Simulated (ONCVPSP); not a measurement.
## Building the ONCV potential for Cs (PBE, scalar-relativistic).

- Element: Cs
- Generator: ONCVPSP 4.0.1
- Type: optimised norm-conserving Vanderbilt (ONCV)
- Functional: PBE
- Relativity: scalar-relativistic
- Frozen core: [Kr] 4d10 5s2
- Valence charge: 7
- Reference configuration: 5p6 6s1
- Partial waves: 6s: rc 3.20 bohr, ncon 4, nbas 7, qcut 1.8 1/bohr, 1 projector; 5p: rc 1.95 bohr, ncon 4, nbas 8, qcut 4.6 1/bohr, 3 projectors, debl 2.3 Ha; d scattering state at 0.31 Ha: rc 2.90 bohr, ncon 3, nbas 7, qcut 3.6 1/bohr, 3 projectors, debl 1.5 Ha
- Local potential: polynomial inside 1.35 bohr (lpopt 5, dvloc0 0 Ha)
- Core correction: Teter function, fcfact 2.25, rcfact 1.45

All-electron outer shells of the reference configuration (PBE, scalar-relativistic, ld1.x):

```tsv
shell	level (eV)	outermost node (bohr)	outermost maximum (bohr)
5p	-13.52	0.89	1.79
6s	-2.09	2.11	4.80
```

Task: Does this generation succeed?

Result: No. ONCVPSP 4.0.1 stopped with "optimize: ERROR ps0norm > uunorm, code will stop": the continuity conditions at rc already need more norm inside rc than the all-electron wave has, so norm conservation cannot be met. It happened in the s channel.

Timing: the ONCVPSP run behind this lasted 0.54 s of wall time on one thread (processor not recorded).
